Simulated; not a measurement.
Consider the redistribution: `F[SiH2][GaH2]` + `C[SiH](N)[SiH2]N` → `[SiH3][GaH2]` + `C[Si@H](N)[Si@@H](N)F`.

Computed with an electronic-structure code on PBE0-D4/def2-TZVP structures; ΔE is electronic, products minus reactants. CBS: MP2 limit from def2 TZ/QZ plus the TZ coupled-cluster correction, frozen cores. Functionals use def2-TZVPP. B3LYP here is the variant with VWN-RPA as its local correlation; programs differ in this. For Ga outer-core shells are correlated without core-valence functions, which leaves a few kJ/mol of doubt a bond. Scalar relativity is left out up to krypton. Each species was taken in one conformer, which may not be the lowest.

(1) Is it downhill or uphill in electronic energy at CCSD(T)/CBS, and by how much? (An estimate is asked.)

(2) What do these levels give: PBE0-D4, ωB97X-V, B3LYP, HF/def2-TZVPP, CCSD(T)/def2-TZVPP, SCS-MP2/def2-QZVPP? (Estimate.)

Largest T1 diagnostic among the species: 0.013.

## Answers

(1) The program gave: Downhill: ΔE = -0.39 eV.

(2) The calculation gave: PBE0-D4 -0.41, ωB97X-V -0.40, B3LYP -0.39, HF/def2-TZVPP -0.38, CCSD(T)/def2-TZVPP -0.40, SCS-MP2/def2-QZVPP -0.37 eV.

Wall-clock times of runs on species here: PBE0-D4/def2-TZVP vibrational analysis (2 runs), 40 to 41 s each. They ran on 2 threads of Intel Xeon 6975P-C (where recorded). Some shared hosts; development build.
